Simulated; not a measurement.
Input file for Al(F)3(NH3) (AlF₃H₃N), SMILES N.[F][Al]([F])[F] (of its parts, which are bonded in the computed structure), neutral, multiplicity 1, CAM-B3LYP/def2-SVPD. Geometry optimised at B3LYP-D3(BJ)/def2-SVP.

Input:
```yaml
crystal:
  periodic: [false, false, false]
  atoms:
    - {symbol: Al, position_ang: [-0.00000000, -0.00000000, 0.26170782]}
    - {symbol: F, position_ang: [1.42339135, 0.82179538, 0.56179509]}
    - {symbol: F, position_ang: [0.00000001, -1.64359076, 0.56179506]}
    - {symbol: F, position_ang: [-1.42339136, 0.82179536, 0.56179510]}
    - {symbol: N, position_ang: [-0.00000000, 0.00000002, -1.74887448]}
    - {symbol: H, position_ang: [-0.82952701, 0.47892766, -2.10951585]}
    - {symbol: H, position_ang: [0.00000001, -0.95785526, -2.10951586]}
    - {symbol: H, position_ang: [0.82952700, 0.47892768, -2.10951584]}
basis:
  gaussian:
    orbitals: def2-SVPD
hamiltonian:
  xc: {name: CAM-B3LYP}
```

Program output:

```
WARN dft: RAYON_NUM_THREADS=1 ignored (pool sized by the plan → 1); use --threads N
Functional definition: CAM-B3LYP
integrals: 0.08 GiB planned
1160 factors; their error is unknown
integrals: 0.11 GiB planned
461 factors; integrals over basis functions are off by at most 2.6e-5 eV
mean field: 0.72 GiB planned
mean field evaluation 1: about -16275.6951 eV, gradient 6.8e1 eV
mean field evaluation 2: about -16271.9197 eV, gradient 8.8e1 eV
mean field evaluation 4: about -16283.2780 eV, gradient 2.0e0 eV
mean field evaluation 8: about -16283.2884 eV, gradient 2.1e-2 eV
mean field evaluation 16: about -16283.3515 eV, gradient 3.5e-5 eV
mean field -16283.35145806 eV, -598.4021288318 hartree, gradient 3.5e-5 eV, S^2 0.000000; 0 other end points of the search recorded, 0 dependent functions left out
reference -16283.35158749 eV, -598.4021335880 hartree; 25, 25 occupied and 112, 112 virtual orbitals, 1160 factors
Total energy: -16283.35158749 eV, -598.4021335880 hartree
```

The calculation finished and met its thresholds.

Cost: around 7 core-seconds (rough).
